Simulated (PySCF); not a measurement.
Isomers of C3H6S. All species are isolated molecules in the gas phase. One relaxed conformer stands for each flexible species; it need not be the lowest. Strings in code marks are SMILES.

All values below come from ωB97X-D3(BJ)/def2-TZVP // PBE0-D3(BJ)/def2-TZVP in PySCF. Excitations are Tamm–Dancoff values on a coarser integration grid. The basis has no diffuse functions, so Rydberg states are missing or too high.

| species | T1 excitation (TDA) (eV) | brightest of the four lowest singlets (TDA) (eV) | S1–T1 gap (TDA) (eV) | HOMO (eV) |
|---|---|---|---|---|
| `SC1CC1` (H–S–C–C torsion 37°) | 4.91 | – | 0.48 | … |
| `SCC=C` (C–C–C–S torsion -119°, C–C–S–H torsion 57°) | 4.53 | … | 1.14 | -9.30 |
| `CC(C)=S` | 2.21 | 6.32 | 0.46 | -8.70 |
| `C/C=C\S` (C–C–S–H torsion 0°) | 4.02 | 6.56 | … | -8.60 |

Problem. Fill in the missing entries.

Solution. 
- `SC1CC1` (H–S–C–C torsion 37°), HOMO (eV): -8.91
- `SCC=C` (C–C–C–S torsion -119°, C–C–S–H torsion 57°), brightest of the four lowest singlets (TDA) (eV): 7.71
- `C/C=C\S` (C–C–S–H torsion 0°), S1–T1 gap (TDA) (eV): 1.68
